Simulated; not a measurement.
Q: Cf XIX, configuration [Hg]. Calculated with a radial shooting solver on a logarithmic mesh with Libxc functionals: scalar-relativistic Kohn-Sham, SCAN, spin-polarised, spherical densities, finite nucleus; meta-GGA in the generalised Kohn-Sham scheme; Fermi nuclear charge, rms radius 5.84 fm (estimated from 0.836 A^(1/3) + 0.57 fm). Some entries of the table are withheld. Estimate them.

orbital,occ.,eigenvalue (eV),<1/r> (bohr^-1),<r^2> (bohr^2)
1s,2,-136007.2,138.0,0.0002179
2s,2,-26414.36,32.61,0.003225
2p,6,-21495.34,26.21,0.002991
3s,2,-7104.740,11.95,0.02066
3p,6,-5754.437,10.17,0.02276
3d,10,-4690.857,9.352,(1)
4s,2,-2160.530,5.236,0.09380
4p,6,-1718.317,4.536,0.1112
4d,10,-1310.897,4.095,0.1203
4f,14,-896.2150,3.759,0.1143
5s,2,(2),2.438,0.3773
5p,6,-626.6186,2.117,(3)
5d,10,-480.6898,1.843,0.5878
6s,2,-363.5259,1.270,1.290

A: 
(1) 3d <r^2> (bohr^2): 0.01910
(2) 5s eigenvalue (eV): -771.5403
(3) 5p <r^2> (bohr^2): 0.4693

Time and hardware: the run behind this took 0.26 s on one thread (processor not recorded).
